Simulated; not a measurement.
Values are calculated unless marked as measured or tabulated.
Ge4+, 28 electrons, occupied as [Ne] 3s2 3p5 3d10 4s1 (not the ground configuration). Code: a radial shooting solver on a logarithmic mesh with Libxc functionals. Model: scalar-relativistic Kohn-Sham, BLYP, spin-polarised, spherical densities, point nucleus; open shells are filled with parallel spins first.

Unscreened Slater integrals over Kohn-Sham orbitals (cm^-1). They are taken over the spin-up orbitals. Empty in this configuration: 4p.

integral,value
"F0(4s,4s)",115670
"F0(4s,3d)",145320
"G2(4s,3d)",14934
"F0(4s,3p)",146670
"G1(4s,3p)",10965
"F0(4s,3s)",147120
"G0(4s,3s)",8051.2
"F0(4s,4p)",108620
"G1(4s,4p)",73681
"F0(3d,3d)",292720
"F2(3d,3d)",138620
"F4(3d,3d)",86885
"F0(3d,3p)",300350
"F2(3d,3p)",143710
"G1(3d,3p)",175390
"G3(3d,3p)",107930
"F0(3d,3s)",304360
"G2(3d,3s)",133730
"F0(3d,4p)",131470
"F2(3d,4p)",31240
"G1(3d,4p)",11606
"G3(3d,4p)",10598
"F0(3p,3p)",310990
"F2(3p,3p)",155790
"F0(3p,3s)",315030
"G1(3p,3s)",208450
"F0(3p,4p)",132530
"F2(3p,4p)",28963
"G0(3p,4p)",7642.9
"G2(3p,4p)",8916.0
"F0(3s,3s)",319510
"F0(3s,4p)",132860
"G1(3s,4p)",8573.0
"F0(4p,4p)",102930
"F2(4p,4p)",55140

Derived for the open shells (J is the average intra-shell exchange parameter used in DFT+U). 3p: J = F2/5 = 31160 cm^-1.

The calculation behind this took 0.19 s of wall time on one thread (processor not recorded).
